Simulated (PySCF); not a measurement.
H3BrSeSi (SMILES [SiH3][Se]Br), singlet, at a GFN2-xTB geometry; M062X/6-31G, ddCOSMO(water) (PySCF).

The PySCF input:
```python
from pyscf import gto, scf, dft, solvent

mol = gto.Mole()
mol.atom = '''
    Se    0.35745715    0.60512081    0.70550420
    Br   -0.41199936   -1.43140313   -0.02164820
    Si    0.13877985    1.70160874   -1.30820287
    H     0.57268371    3.04241751   -0.94476184
    H    -1.26360828    1.62029108   -1.70073083
    H     1.01444104    1.03977109   -2.26912326
'''
mol.basis = '6-31g'
mol.verbose = 4
mol.build()

mf = dft.RKS(mol)
mf.xc = 'm062x'
mf = mf.ddCOSMO()
mf.with_solvent.eps = 78.3553
mf.kernel()
mf.analyze()
```

The log (banner, timings and long lists left out):

```
PySCF version 2.14.0

[INPUT] verbose = 4
[INPUT] num. atoms = 6
[INPUT] num. electrons = 86
[INPUT] charge = 0
[INPUT] spin (= nelec alpha-beta = 2S) = 0
[INPUT] symmetry False subgroup None
[INPUT] Mole.unit = angstrom
[INPUT] Symbol           X                Y                Z      unit          X                Y                Z       unit  Magmom
[...]
nuclear repulsion = 507.208204677251
number of shells = 35
number of NR pGTOs = 238
number of NR cGTOs = 73
basis = 6-31g
ecp = {}

******** <class 'pyscf.solvent._attach_solvent.ddCOSMORKS'> ********
method = ddCOSMORKS
initial guess = minao
damping factor = 0
level_shift factor = 0
DIIS = <class 'pyscf.scf.diis.CDIIS'>
diis_start_cycle = 1
diis_space = 8
diis_damp = 0
SCF conv_tol = 1e-09
SCF conv_tol_grad = None
SCF max_cycles = 50
direct_scf = True
direct_scf_tol = 1e-13
XC library pyscf.dft.libxc version 7.1.2
    S. Lehtola, C. Steigemann, M. J. T. Oliveira, and M. A. L. Marques,  SoftwareX 7, 1–5 (2018)
XC functionals = m062x
    Y. Zhao and D. G. Truhlar,  Theor. Chem. Acc. 120, 215 (2008)
    Y. Zhao and D. G. Truhlar,  Theor. Chem. Acc. 120, 215 (2008)
radial grids:
    Treutler-Ahlrichs [JCP 102, 346 (1995); DOI:10.1063/1.469408] (M4) radial grids

becke partition: Becke, JCP 88, 2547 (1988); DOI:10.1063/1.454033
pruning grids: <function nwchem_prune>
grids dens level: 3
symmetrized grids: False
atomic radii adjust function: <function treutler_atomic_radii_adjust>
small_rho_cutoff = 0
******** <class 'pyscf.solvent.ddcosmo.ddCOSMO'> ********
lebedev_order = 17 (110 grids per sphere)
lmax = 6
eta = 0.1
eps = 78.3553
frozen = False
equilibrium_solvation = False
radial grids:
    Treutler-Ahlrichs [JCP 102, 346 (1995); DOI:10.1063/1.469408] (M4) radial grids

becke partition: Becke, JCP 88, 2547 (1988); DOI:10.1063/1.454033
pruning grids: <function nwchem_prune>
grids dens level: 3
symmetrized grids: False
atomic radii adjust function: <function treutler_atomic_radii_adjust>
Set gradient conv threshold to 3.16228e-05
Initial guess from minao.
tot grids = 89456
tot grids = 89452
ddCOSMO E_diel = -0.000749739081177906
Solvent Energy = -0.000749739081177906
init E= -5264.37831830589
[...]
ddCOSMO E_diel = -0.00805018349776603
Solvent Energy = -0.00805018349776603
cycle= 1 E= -5266.20970268608  delta_E= -1.83  |g|= 0.355  |ddm|= 2.48
[...]
ddCOSMO E_diel = -0.00462293092058574
Solvent Energy = -0.00462293092058574
cycle= 2 E= -5266.22372514592  delta_E= -0.014  |g|=  0.2  |ddm|= 0.567
[...]
ddCOSMO E_diel = -0.00578639550694145
Solvent Energy = -0.00578639550694145
cycle= 3 E= -5266.22811563247  delta_E= -0.00439  |g|= 0.0138  |ddm|= 0.178
[...]
ddCOSMO E_diel = -0.00579906763388266
Solvent Energy = -0.00579906763388266
cycle= 4 E= -5266.22815661459  delta_E= -4.1e-05  |g|= 0.00337  |ddm|= 0.0274
[...]
ddCOSMO E_diel = -0.0058108966920958
Solvent Energy = -0.0058108966920958
cycle= 5 E= -5266.22815977364  delta_E= -3.16e-06  |g|= 0.00103  |ddm|= 0.00647
[...]
ddCOSMO E_diel = -0.00582144127427239
Solvent Energy = -0.00582144127427239
cycle= 6 E= -5266.22816003131  delta_E= -2.58e-07  |g|= 0.000265  |ddm|= 0.00194
[...]
ddCOSMO E_diel = -0.00582415212466929
Solvent Energy = -0.00582415212466929
cycle= 7 E= -5266.2281600534  delta_E= -2.21e-08  |g|= 6.01e-05  |ddm|= 0.00054
[...]
ddCOSMO E_diel = -0.00582474060135737
Solvent Energy = -0.00582474060135737
cycle= 8 E= -5266.22816005629  delta_E= -2.9e-09  |g|= 1.73e-05  |ddm|= 0.00023
[...]
ddCOSMO E_diel = -0.00582528347726316
Solvent Energy = -0.00582528347726316
cycle= 9 E= -5266.22816005653  delta_E= -2.35e-10  |g|= 2.74e-06  |ddm|= 7.2e-05
[...]
ddCOSMO E_diel = -0.00582527855481139
Solvent Energy = -0.00582527855481139
Extra cycle  E= -5266.22816005652  delta_E= 3.64e-12  |g|= 1.44e-06  |ddm|= 1.31e-05
converged SCF energy = -5266.22816005652
**** SCF Summaries ****
Total Energy =                       -5266.228160056523848
Nuclear Repulsion Energy =             507.208204677250706
One-electron Energy =                -8343.377940530215710
Two-electron Energy =                 2569.947401074996378
Two-electron Coulomb Energy =         2770.806132240178613
DFT Exchange-Correlation Energy =     -200.858731165182462
HOMO-LUMO gap [eV] =                     6.438433023628908
**** MO energy ****
[...]
 ** Mulliken pop on meta-lowdin orthogonal AOs  **
 ** Mulliken pop  **
 ** Mulliken atomic charges  **
charge of    0Se =     -0.03642
charge of    1Br =     -0.18528
charge of    2Si =      0.30629
charge of    3H =     -0.02166
charge of    4H =     -0.03130
charge of    5H =     -0.03163
Dipole moment(X, Y, Z, Debye):  0.32528,  3.15229, -2.16286
```
